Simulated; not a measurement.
Values are calculated unless marked as measured or tabulated.
No LXXX, 23 electrons, occupied as [Ar] 3d5 (the NIST ground configuration). Level of theory: scalar-relativistic Kohn-Sham, SCAN, spin-polarised, spherical densities, finite nucleus; open shells are filled with parallel spins first (spin-orbit coupling, left out, can overturn this in heavy ions); meta-GGA in the generalised Kohn-Sham scheme; Fermi nuclear charge, rms radius 5.9 fm (estimated from 0.836 A^(1/3) + 0.57 fm) (a radial shooting solver on a logarithmic mesh with Libxc functionals).

Unscreened Slater integrals over Kohn-Sham orbitals (eV). They are taken over the spin-up orbitals.

\begin{tabular}{lr}
integral & value \\ \hline
F0(3d,3d) & 215.26 \\
F2(3d,3d) & 111.25 \\
F4(3d,3d) & 71.974 \\
F0(3d,3p) & 201.33 \\
F2(3d,3p) & 96.607 \\
G1(3d,3p) & 103.54 \\
G3(3d,3p) & 69.297 \\
F0(3d,3s) & 205.84 \\
G2(3d,3s) & 87.672 \\
F0(3d,2p) & 272.52 \\
F2(3d,2p) & 81.863 \\
G1(3d,2p) & 77.261 \\
G3(3d,2p) & 44.396 \\
F0(3p,3p) & 193.69 \\
F2(3p,3p) & 96.049 \\
F0(3p,3s) & 196.97 \\
G1(3p,3s) & 128.10 \\
F0(3p,2p) & 257.57 \\
F2(3p,2p) & 65.912 \\
G0(3p,2p) & 27.040 \\
G2(3p,2p) & 29.748 \\
F0(3s,3s) & 200.92 \\
F0(3s,2p) & 261.67 \\
G1(3s,2p) & 28.166 \\
F0(2p,2p) & 532.51 \\
F2(2p,2p) & 248.78 \\
\end{tabular}

Derived for the open shells (J is the average intra-shell exchange parameter used in DFT+U). 3d: Racah B = F2/49 - 5 F4/441 = 1.454 eV, C = 35 F4/441 = 5.712 eV, C/B = 3.93, F4/F2 = 0.647, J = (F2 + F4)/14 = 13.09 eV.

Run time: the calculation behind this took 0.14 s of wall time on one thread (processor not recorded).
